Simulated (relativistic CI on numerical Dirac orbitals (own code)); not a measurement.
## Electric-dipole lines of Mt11+

These numbers are calculated, not measured: Dirac-Coulomb-Breit CI, orbitals from a KLI potential per configuration, a model potential for QED, unscaled Slater integrals (own radial code, finite nucleus).

Configurations in the expansion (outside the closed core [Xe] 4f14 5d10): 5f¹²6s²6p⁶, 5f¹⁴6s²6p⁴, 5f¹³6s²6p⁵, 5f¹²6s²6p⁵6d, 5f¹⁴6s6p⁵, 5f¹⁴6p⁶, 5f¹³6s²6p⁴6d, 5f¹³6s6p⁶, 5f¹³6s²6p⁴7s, 5f¹²6s²6p⁵6f, 5f¹¹6s²6p⁶6d, 5f¹²6s6p⁶6d, 5f¹²6s²6p⁵7s, 5f¹³6s²6p⁴7p, 5f¹³6s6p⁵6d, 5f¹³6p⁶7s. Levels of other configurations are missing.

```csv
λ vac (Å),Lower,Upper,A (s⁻¹),gf,Branching (%)
146.85,5f¹⁴6s²6p⁴ ³P2 [1],5f¹⁴6s6p⁵ ¹P°1 [199],2.91e+11,2.82e+00,68.5
152.83,5f¹⁴6s²6p⁴ ¹S0 [2],5f¹⁴6s6p⁵ ¹P°1 [199],1.17e+11,1.23e+00,27.5
155.89,5f¹⁴6s²6p⁴ ³P2 [1],5f¹³6s²6p⁴6d ³F°2 [145],8.73e+10,1.59e+00,48.0
156.69,5f¹⁴6s²6p⁴ ³P2 [1],5f¹⁴6s6p⁵ ³P°2 [138],1.70e+11,3.14e+00,80.9
168.92,5f¹⁴6s²6p⁴ ³P2 [1],5f¹³6s²6p⁴6d ³D°3 [117],6.10e+10,1.83e+00,47.1
171.02,5f¹⁴6s²6p⁴ ¹S0 [2],5f¹³6s²6p⁴6d ¹P°1 [125],5.60e+10,7.37e-01,41.2
174.87,5f¹⁴6s²6p⁴ ³P2 [1],5f¹³6s²6p⁴6d ³P°1 [95],4.34e+10,5.97e-01,94.6
178.54,5f¹⁴6s²6p⁴ ¹S0 [2],5f¹³6s²6p⁴6d ¹P°1 [114],4.75e+10,6.81e-01,70.4
178.62,5f¹⁴6s²6p⁴ ³P2 [1],5f¹³6s²6p⁴6d ³D°3 [89],5.08e+10,1.70e+00,79.2
178.66,5f¹⁴6s²6p⁴ ³P2 [1],5f¹³6s²6p⁴6d ³P°2 [88],4.09e+10,9.79e-01,88.6
182.21,5f¹³6s²6p⁵ ³G5 [5],5f¹³6s²6p⁴7s ⁵G°6 [186],1.73e+10,1.12e+00,99.3
207.91,5f¹³6s²6p⁵ ³F3 [7],5f¹³6s²6p⁴6d ³G°4 [140],2.89e+10,1.68e+00,26.6
208.75,5f¹³6s²6p⁵ ¹F3 [4],5f¹³6s²6p⁴6d ¹F°3 [122],5.96e+10,2.73e+00,43.5
209.84,5f¹³6s²6p⁵ ³F3 [7],5f¹³6s²6p⁴6d ³F°3 [136],3.34e+10,1.54e+00,26.1
210.52,5f¹³6s²6p⁵ ³F2 [8],5f¹³6s²6p⁴6d ³F°2 [145],4.08e+10,1.36e+00,22.4
210.63,5f¹³6s²6p⁵ ³F4 [3],5f¹³6s²6p⁴6d ³G°5 [121],5.38e+10,3.94e+00,45.2
212.57,5f¹³6s²6p⁵ ³G5 [5],5f¹³6s²6p⁴6d ³G°5 [121],6.42e+10,4.78e+00,53.9
212.76,5f¹³6s²6p⁵ ³F4 [3],5f¹³6s²6p⁴6d ³F°4 [119],5.38e+10,3.28e+00,40.9
212.93,5f¹³6s²6p⁵ ³F4 [3],5f¹³6s²6p⁴6d ³D°3 [117],4.17e+10,1.98e+00,32.2
213.04,5f¹³6s²6p⁵ ¹F3 [4],5f¹³6s²6p⁴6d ³F°4 [119],7.34e+10,4.49e+00,55.9
213.19,5f¹³6s²6p⁵ ¹D2 [6],5f¹³6s²6p⁴6d ¹P°1 [125],7.50e+10,1.53e+00,55.2
213.43,5f¹³6s²6p⁵ ³F2 [8],5f¹³6s²6p⁴6d ³F°3 [136],9.36e+10,4.47e+00,73.0
213.66,5f¹³6s²6p⁵ ³F3 [7],5f¹³6s²6p⁴6d ³G°4 [133],2.17e+10,1.34e+00,90.4
214.03,5f¹³6s²6p⁵ ³G5 [5],5f¹³6s²6p⁴6d ³H°6 [120],1.37e+11,1.22e+01,99.9
214.20,5f¹³6s²6p⁵ ³F3 [7],5f¹³6s²6p⁴6d ³F°3 [131],2.94e+10,1.42e+00,38.8
214.69,5f¹³6s²6p⁵ ³G4 [9],5f¹³6s²6p⁴6d ³H°5 [141],1.39e+11,1.06e+01,99.5
214.88,5f¹³6s²6p⁵ ³G4 [9],5f¹³6s²6p⁴6d ³G°4 [140],7.87e+10,4.90e+00,72.4
215.04,5f¹³6s²6p⁵ ³D1 [10],5f¹³6s²6p⁴6d ³F°2 [145],4.81e+10,1.67e+00,26.5
215.20,5f¹³6s²6p⁵ ³D1 [10],5f¹³6s²6p⁴6d ³D°1 [144],1.13e+11,2.35e+00,92.3
215.35,5f¹³6s²6p⁵ ³F4 [3],5f¹³6s²6p⁴6d ³G°5 [113],4.70e+10,3.60e+00,81.7
215.58,5f¹³6s²6p⁵ ³F3 [7],5f¹³6s²6p⁴6d ³F°2 [129],3.84e+10,1.34e+00,52.6
216.15,5f¹³6s²6p⁵ ³F3 [7],5f¹³6s²6p⁴6d ³G°4 [128],7.74e+10,4.88e+00,82.3
217.18,5f¹³6s²6p⁵ ¹D2 [6],5f¹³6s²6p⁴6d ¹D°2 [123],1.05e+11,3.71e+00,91.4
217.38,5f¹³6s²6p⁵ ³G5 [5],5f¹³6s²6p⁴6d ³G°5 [113],1.05e+10,8.16e-01,18.2
217.47,5f¹³6s²6p⁵ ³F4 [3],5f¹³6s²6p⁴6d ³F°4 [107],2.08e+10,1.33e+00,31.3
217.53,5f¹³6s²6p⁵ ¹D2 [6],5f¹³6s²6p⁴6d ¹F°3 [122],5.52e+10,2.74e+00,40.3
217.60,5f¹³6s²6p⁵ ¹F3 [4],5f¹³6s²6p⁴6d ¹D°2 [108],4.54e+10,1.61e+00,69.7
217.76,5f¹³6s²6p⁵ ¹F3 [4],5f¹³6s²6p⁴6d ³F°4 [107],1.97e+10,1.26e+00,29.7
218.48,5f¹³6s²6p⁵ ³F2 [8],5f¹³6s²6p⁴6d ³D°1 [130],9.00e+10,1.93e+00,90.5
218.88,5f¹³6s²6p⁵ ¹F3 [4],5f¹³6s²6p⁴6d ³D°2 [105],3.18e+10,1.14e+00,81.8
219.36,5f¹³6s²6p⁵ ³F2 [8],5f¹³6s²6p⁴6d ³F°2 [129],3.15e+10,1.14e+00,43.1
219.54,5f¹³6s²6p⁵ ³G5 [5],5f¹³6s²6p⁴6d ³F°4 [107],2.59e+10,1.68e+00,39.0
220.60,5f¹³6s²6p⁵ ³F4 [3],5f¹³6s²6p⁴6d ³G°5 [101],1.84e+10,1.48e+00,61.2
221.61,5f¹³6s²6p⁵ ³G4 [9],5f¹³6s²6p⁴6d ³F°3 [131],3.39e+10,1.75e+00,44.7
222.73,5f¹³6s²6p⁵ ³G5 [5],5f¹³6s²6p⁴6d ³G°5 [101],1.16e+10,9.50e-01,38.6
```

Terms are leading LS components. Brackets give the number of a level in order of energy, since labels repeat. The list gives strong lines, with weight on those to low levels, without lines whose two gauges differ by over a factor of 2.5, among the lowest 200 of 2953 levels, so that lines to higher ones, which can be the strongest, are missing. Levels whose partners in the same complex of configurations lie outside the list can be far off, and so can their lines. Rates are taken at the computed energies, electric ones in the length gauge.

At this charge transitions that keep the count of f electrons are usually good to a few per cent. Terms inside the open d or f shell come out 10 to 20 % too wide with unscaled integrals. Levels and lines within the n = 5 or 6 shells can be off by up to 10 % or somewhat more, and those that change n by about 2 %, since core polarisation is missing. Levels that differ in their count of f electrons can be misplaced by several ten thousand cm⁻¹, since the correlation energy of f electrons is missing or only estimated; rates across such gaps can be off by orders of magnitude. The computed lowest level isn't the tabulated ground level, which NIST ASD gives as 5f12 3H6; for such ions that label comes from theory and may be the wrong one.

LS names give the leading component of a level, which can be under half, so a name can repeat, a term be missing and a line seem to break the LS rules.

Timing: the calculation behind this needed 3.8 s of wall time on one thread (processor not recorded).
